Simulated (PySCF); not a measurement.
Al2(mu-F)2(OH)4 (Al₂F₂H₄O₄), SMILES [OH][Al]([F])[OH].[F][Al]([OH])[OH] (of the two monomers; the molecule is their bridged dimer), neutral, multiplicity 1. Atoms are numbered in the order given.

```xyz
12

Al    -0.0035    -1.4045     0.0000
Al     0.0035     1.4045     0.0000
F      0.0000     0.0000     1.1733
O      1.5349    -2.1109     0.0000
H      1.7076    -3.0551     0.0000
O     -1.4392    -2.2957     0.0000
H     -2.3448    -1.9784     0.0000
F      0.0000     0.0000    -1.1733
O      1.4392     2.2957     0.0000
H      2.3448     1.9784     0.0000
O     -1.5349     2.1109     0.0000
H     -1.7076     3.0551     0.0000
```
Charge 0, spin multiplicity 1.

Geometry optimised at B3LYP-D3(BJ)/def2-SVP. The isomer is the one that the SMILES or the coordinates give; other isomers of the formula were not compared. Other conformers were not sampled.

Computed with PBE/def2-TZVP run with PySCF.

Atomic charges (e):

```tsv
atom	Löwdin	Mulliken	IAO	meta-Löwdin
Al1	-0.40	0.62	1.38	1.28
Al2	-0.40	0.62	1.38	1.28
F3	0.22	-0.23	-0.49	-0.46
O4	-0.09	-0.51	-0.82	-0.77
H5	0.18	0.31	0.37	0.35
O6	-0.09	-0.50	-0.81	-0.77
H7	0.18	0.31	0.37	0.36
F8	0.22	-0.23	-0.49	-0.46
O9	-0.09	-0.50	-0.81	-0.77
H10	0.18	0.31	0.37	0.36
O11	-0.09	-0.51	-0.82	-0.77
H12	0.18	0.31	0.37	0.35
```
